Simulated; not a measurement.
Relaxing a trial structure of CH5ISnZn

The starting geometry of this gas-phase singlet was optimised with GFN2-xTB.

```xyz
9

C     0.8667   -1.8692    0.4704
I     0.2414    3.4526   -2.2322
Sn   -1.2100   -1.0145    0.3243
Zn   -0.3687    1.4175   -1.0749
H    -0.8610   -0.0205   -1.7270
H     0.9029   -2.8633    0.0114
H     1.6186   -1.2471   -0.0213
H    -0.5179    1.1739    0.5516
H     1.1582   -1.9806    1.5208
```

Question: Predict what it relaxes into with r2SCAN-D4/def2-SVP.

Answer: New bonds form, giving a structure with H5 bridging Sn3 and Zn4, H8 bridging Sn3 and Zn4, given below by its coordinates. Distances that change by over a tenth: Sn3–Zn4 (2.93 → 2.61 Å). Contacts that close: Sn3–H5 (2.31 → 1.93 Å), Sn3–H8 (2.31 → 1.93 Å).

The energy falls by 0.51 eV over 18 steps:

```json
{"step": "1", "E − E(last) (eV)": "0.513"}
{"step": "3", "E − E(last) (eV)": "0.131"}
{"step": "5", "E − E(last) (eV)": "0.084"}
{"step": "7", "E − E(last) (eV)": "0.071"}
{"step": "9", "E − E(last) (eV)": "0.050"}
{"step": "10", "E − E(last) (eV)": "0.039"}
{"step": "12", "E − E(last) (eV)": "0.014"}
{"step": "14", "E − E(last) (eV)": "0.002"}
{"step": "16", "E − E(last) (eV)": "0.000"}
{"step": "18", "E − E(last) (eV)": "0.000"}
```

Final geometry (Å):

```xyz
9

C     0.8551   -1.3206    0.1845
I     1.2523    2.4894   -1.9010
Sn   -1.4162   -1.1060    0.4221
Zn   -0.1974    0.8484   -0.8046
H    -1.3780   -0.3595   -1.3590
H     1.0120   -2.2634   -0.3621
H     1.4994   -0.5684   -0.3136
H    -1.0512    0.7620    0.7521
H     1.2542   -1.4331    1.2045
```

Frequencies at the end are all real (lowest 55 cm⁻¹). Atoms past krypton carry core potentials, without spin–orbit terms. Run with an electronic-structure code, 76 s on 2 threads of Arm Neoverse V1 (shared host).
